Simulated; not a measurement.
A set of 12 reactions (redistribution), with CCSD(T)/CBS values in kJ/mol:

```json
{"reaction": "`N=[C](O)[Al]([NH2])[NH2]` + `[SiH3][SiH3]` → `[NH2][AlH][NH2]` + `N=C(O)[SiH2][SiH3]`", "ΔE": "0.6"}
{"reaction": "`[AlH2][CH2][GaH2]` + `N[SiH2]S[SiH3]` → `N[SiH2][S][AlH2]` + `[SiH3][CH2][GaH2]`", "ΔE": "-54.3"}
{"reaction": "`[F][Al]([SH])[O][SiH3]` + `OB(Cl)C=S` → `[OH][Al]([F])[O][SiH3]` + `S=CB(S)Cl`", "ΔE": "49.3"}
{"reaction": "`C[SiH](F)N[SiH2]O` + `[SiH3]C[AsH2]` → `O[SiH2]C[AsH2]` + `C[SiH](F)N[SiH3]`", "ΔE": "16.3"}
{"reaction": "`F[SiH](F)[O][GeH3]` + `O[SiH2]C#[C][GeH3]` → `O[SiH](F)[O][GeH3]` + `F[SiH2]C#[C][GeH3]`", "ΔE": "1.0"}
{"reaction": "`[SiH3][SnH]([Cl])[Cl]` + `C#[C][SnH2][Cl]` → `C#[C][SnH]([Cl])[Cl]` + `[SiH3][SnH2][Cl]`", "ΔE": "7.9"}
{"reaction": "`N[SiH](F)CO` + `OB([SiH3])Cl` → `OC[SiH2]F` + `N[SiH2]B(O)Cl`", "ΔE": "39.6"}
{"reaction": "`C=C[SiH2][SiH2]F` + `[OH][InH][Cl]` → `O[SiH2][SiH2]F` + `C=[CH][InH][Cl]`", "ΔE": "-34.6"}
{"reaction": "`[OH][GaH][Br]` + `CCO[SiH2]Cl` → `[OH][Ga]([Cl])[Br]` + `CCO[SiH3]`", "ΔE": "9.7"}
{"reaction": "`[CH3][AlH][CH2][GaH2]` + `[SiH3]CO[SiH2]Cl` → `[CH3][AlH][O]C[SiH3]` + `Cl[SiH2][CH2][GaH2]`", "ΔE": "-41.1"}
{"reaction": "`[AlH2][CH2][GaH2]` + `N=C([SiH3])S` → `N=[C]([AlH2])[SiH3]` + `S[CH2][GaH2]`", "ΔE": "61.5"}
{"reaction": "`CS[SiH2]BO` + `[SH][GeH3]` → `CS[SiH2]S` + `O[BH][GeH3]`", "ΔE": "-39.1"}
```

Isolated molecules relaxed with PBE0-D4/def2-TZVP; ΔE leaves out vibrations. CCSD(T)/CBS adds triple-zeta CCSD(T) − MP2 to the extrapolated MP2 energy (def2 sets, frozen cores). This one scheme is used for every species. DFT in def2-TZVPP. B3LYP here is the variant with VWN-RPA as its local correlation; programs differ in this. def2 core potentials past Kr. For As, Br, Ga, Ge, In, Sn outer-core shells are correlated without core-valence functions, which leaves a few kJ/mol of doubt a bond. Scalar relativity is left out up to krypton. Each species was taken in one conformer, which may not be the lowest. Close contacts that the SMILES don't draw, and that count in the energies: Ga···Cl 2.78 Å in `Cl[SiH2][CH2][GaH2]`; Ga···S 2.62 Å in `S[CH2][GaH2]`.

Q: Give the mean, mean absolute and largest difference (level minus CCSD(T)/CBS, kJ/mol) for: r2SCAN-D4, PBE0-D4, B3LYP-D4, ωB97X-V, ωB97M-V, B2PLYP, r2SCAN, PBE0, HF/def2-TZVPP, SCS-MP2/def2-TZVPP, HF/def2-QZVPP, HF/CBS(def2), MP2/CBS(def2), CCSD/CBS(def2). (An estimate is asked.)

A: The calculation gave: 
```json
{"level": "r2SCAN-D4", "mean": "1.7", "mean absolute": "2.5", "largest": "10.2"}
{"level": "PBE0-D4", "mean": "1.3", "mean absolute": "2.2", "largest": "5.7"}
{"level": "B3LYP-D4", "mean": "1.1", "mean absolute": "1.6", "largest": "5.6"}
{"level": "ωB97X-V", "mean": "1.0", "mean absolute": "1.6", "largest": "6.6"}
{"level": "ωB97M-V", "mean": "0.8", "mean absolute": "1.7", "largest": "6.8"}
{"level": "B2PLYP", "mean": "0.9", "mean absolute": "1.6", "largest": "5.3"}
{"level": "r2SCAN", "mean": "1.7", "mean absolute": "2.4", "largest": "10.1"}
{"level": "PBE0", "mean": "1.6", "mean absolute": "2.3", "largest": "7.3"}
{"level": "HF/def2-TZVPP", "mean": "1.3", "mean absolute": "6.3", "largest": "14.5"}
{"level": "SCS-MP2/def2-TZVPP", "mean": "-0.9", "mean absolute": "2.2", "largest": "-6.3"}
{"level": "HF/def2-QZVPP", "mean": "1.6", "mean absolute": "6.3", "largest": "14.1"}
{"level": "HF/CBS(def2)", "mean": "1.6", "mean absolute": "6.4", "largest": "14.2"}
{"level": "MP2/CBS(def2)", "mean": "-0.8", "mean absolute": "2.3", "largest": "-6.8"}
{"level": "CCSD/CBS(def2)", "mean": "0.1", "mean absolute": "0.7", "largest": "-2.9"}
```

The largest T1 diagnostic in the set is 0.015, for `[OH][InH][Cl]` (customary mark 0.02).

CCSD(T)/CBS is a level of theory with its own doubt, and the functionals carry their triple-zeta basis error, so these figures describe this set and don't rank the functionals.

Wall-clock times of runs on species here (5 to 14 atoms): PBE0-D4/def2-TZVPP single point (47 runs), 1.1 to 8.5 s each on 2 to 4 threads, plus one NVIDIA H100 GPU for one of the runs; r2SCAN-D4/def2-TZVPP single point (47 runs), 1.8 to 9.5 s each on 2 to 4 threads, plus one NVIDIA H100 GPU for one of the runs; B97M-V/def2-TZVPP single point (36 runs), 2.6 to 19 s each on 2 to 4 threads; MP2/def2-QZVPP single point (43 runs), 3.9 to 45 s each on 2 to 4 threads, plus one NVIDIA H100 GPU for 3 of the runs; PBE0-D4/def2-TZVP relaxation (47 runs), 6 s to 3.7 min each on 2 to 4 threads, plus one NVIDIA H100 GPU for 2 of the runs; PBE0-D4/def2-TZVP vibrational analysis (34 runs), 20 s to 9 min each on 2 to 4 threads, plus one NVIDIA H100 GPU for one of the runs. They ran on various AMD EPYC, Arm Neoverse and Intel Xeon processors (where recorded). Some hosts and some GPUs were shared, so the times are rough. The program was a development build.
